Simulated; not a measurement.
Species: Es39+. Configuration: [Kr] 4d10 4f14.

All-electron calculation, Dirac Kohn-Sham, LB94 model potential, spin-unpolarised, spherical densities, finite nucleus; Fermi nuclear charge, rms radius 5.85 fm (estimated from 0.836 A^(1/3) + 0.57 fm). Program: a radial shooting solver on a logarithmic mesh with Libxc functionals.

Energy parts (hartree):
part                   energy
kinetic            42644.7473
electron-nucleus  -84363.7525
Hartree             9031.9513
(The LB94 potential has no energy functional, so no total or exchange-correlation energy is given.)

Orbitals (lengths in bohr, moments of r in powers of bohr; <r^-3> diverges for s and p1/2):
orbital  occ.  eigenvalue (hartree)  <1/r>  <r^-3>      <r^2>
1s1/2       2             -5159.882  140.7       -  0.0002110
2s1/2       2             -1033.256  36.26       -   0.003062
2p1/2       2             -1003.005  36.37       -   0.002064
2p3/2       4             -797.3642  24.88   46600   0.003217
3s1/2       2             -303.2250  13.09       -    0.01981
3p1/2       2             -288.9351  13.04       -    0.01760
3p3/2       4             -240.4545  9.988   12000    0.02354
3d3/2       4             -217.6875  9.897    2160    0.01746
3d5/2       6             -208.2578  9.332    1584    0.01902
4s1/2       2             -114.6671  5.669       -    0.08918
4p1/2       2             -107.9878  5.583       -    0.08757
4p3/2       4             -94.58112  4.533    3382     0.1117
4d3/2       4             -83.90432  4.383   588.9     0.1074
4d5/2       6             -81.45684  4.185   420.0     0.1144
4f5/2       6             -67.49660  3.981   111.8    0.09979
4f7/2       8             -66.79093  3.908   103.7     0.1028

The highest occupied level is 4f7/2 at -1817.5 eV. The electron density at the nucleus is 1.119e+07 e/bohr^3. Summed over all electrons, <r^2> = 3.714 bohr^2, which gives a Langevin (diamagnetic) susceptibility term of -2.94 x 10^-6 cm^3/mol.

Cost: the calculation behind this needed 0.16 s of wall time on one thread (processor not recorded).
